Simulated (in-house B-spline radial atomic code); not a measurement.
**Pa²⁺: [Rn] 5f2 6d1**

Method: Dirac-Kohn-Sham relativistic LDA, spherical fractional occupations, Fermi nucleus of rms radius 5.69952 fm. Calculated with a radial B-spline atomic code at the basis-set limit.

Screening seen three ways: the hydrogenic charge with the same mean radius, Z_r = [3n² - l(l+1)]/(2<r>), the one with the same energy, Z_e = n√(-2ε), and Slater's rules. Values are occupation-weighted means over j. An effective charge above Z reflects the relativistic contraction of the inner shells.

| shell | electrons | ε (eV) | <r> (bohr) | Z_r | Z_e | Slater |
| --- | --- | --- | --- | --- | --- | --- |
| 1s | 2 | -111770 | 0.01395 | 107.50 | 90.63 | 90.70 |
| 2s | 2 | -20820 | 0.05778 | 103.85 | 78.24 | 86.85 |
| 2p | 6 | -17718 | 0.05352 | 93.42 | 72.17 | 86.85 |
| 3s | 2 | -5248.8 | 0.1503 | 89.85 | 58.92 | 79.75 |
| 3p | 6 | -4367.7 | 0.1532 | 81.60 | 53.75 | 79.75 |
| 3d | 10 | -3453.7 | 0.1405 | 74.74 | 47.80 | 69.85 |
| 4s | 2 | -1336 | 0.327 | 73.40 | 39.64 | 63.25 |
| 4p | 6 | -1042.9 | 0.3494 | 65.83 | 35.02 | 63.25 |
| 4d | 10 | -704.27 | 0.365 | 57.53 | 28.78 | 51.85 |
| 4f | 14 | -360.88 | 0.3629 | 49.60 | 20.60 | 40.45 |
| 5s | 2 | -304.41 | 0.6844 | 54.79 | 23.65 | 33.35 |
| 5p | 6 | -212.68 | 0.7657 | 47.67 | 19.77 | 33.35 |
| 5d | 10 | -105.59 | 0.9092 | 37.95 | 13.93 | 19.85 |
| 6s | 2 | -58.243 | 1.514 | 35.67 | 12.41 | 11.55 |
| 6p | 6 | -35.961 | 1.844 | 28.74 | 9.75 | 11.55 |
| 5f | 2 | -15.31 | 1.542 | 20.42 | 5.30 | 12.65 |
| 6d | 1 | -14.207 | 2.802 | 18.20 | 6.13 | 3.00 |

The least bound orbital is 6d5/2 at -13.95 eV, and it is also the most diffuse (<r> = 2.842 bohr).

Spin-orbit splittings of the orbital energies (j = l + 1/2 above j = l - 1/2 when positive): 2p 3569 eV, 3p 820.8 eV, 3d 168.7 eV, 4p 213.2 eV, 4d 39.58 eV, 4f 10.25 eV, 5p 49.99 eV, 5d 7.411 eV, 6p 8.229 eV, 5f 0.7306 eV, 6d 0.6448 eV.

For the 1s electron the small component carries 12.3 % of the norm, the zero-frequency Breit interaction raises the level by 486.5 eV, self-energy by 331.4 eV, and vacuum polarisation lowers it by 81.22 eV.

Cost: the calculation behind this took 4.7 s of wall time on one thread (processor not recorded).
